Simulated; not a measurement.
Basis sets compared for GaH2Ph (C6H7Ga). The state is a singlet with charge 0. Geometry PBE-D4/def2-SVP. The program on 4 threads of Intel Xeon on a shared host; times are rough, and most runs start from earlier orbitals.

Cartesian coordinates in Å:
```
C -0.607 -0.428 0.214
C 0.710 -0.945 0.276
C 1.813 -0.169 -0.111
C 1.618 1.145 -0.569
C 0.321 1.679 -0.639
C -0.779 0.898 -0.251
Ga -2.146 -1.519 0.753
H -1.898 -2.997 1.262
H -3.599 -0.897 0.667
H 0.877 -1.974 0.634
H 2.830 -0.588 -0.056
H 2.482 1.756 -0.873
H 0.168 2.709 -0.998
H -1.791 1.331 -0.311
```

Another isomer (singlet) lies 1.08 eV lower at PBE0-D4/def2-TZVP; other spin states weren't run for this one.

Binding counts from free atoms (C triplet, Ga doublet, H doublet) in the same basis, without a counterpoise term.

| level | functions | energy (Eh) | HOMO (eV) | LUMO (eV) | binding per atom (eV) | wall time |
| --- | --- | --- | --- | --- | --- | --- |
| PBE-D4/def2-SVP | 151 | -2156.6837 | -6.36 | -2.49 | 4.70 | 1.4 s |
| PBE0-D4/def2-SVP | 151 | -2156.7502 | -7.34 | -1.72 | 4.62 | 1.9 s |

Question: Estimate the rows for PBE-D4/def2-TZVP (with forces), PBE0-D4/def2-TZVP.

Answer: 
```tsv
level	functions	energy (Eh)	HOMO (eV)	LUMO (eV)	binding per atom (eV)	wall time
PBE-D4/def2-TZVP (with forces)	276	-2157.1755	-6.41	-2.54	4.64	3.4 s
PBE0-D4/def2-TZVP	276	-2157.2374	-7.35	-1.75	4.56	5.5 s
```
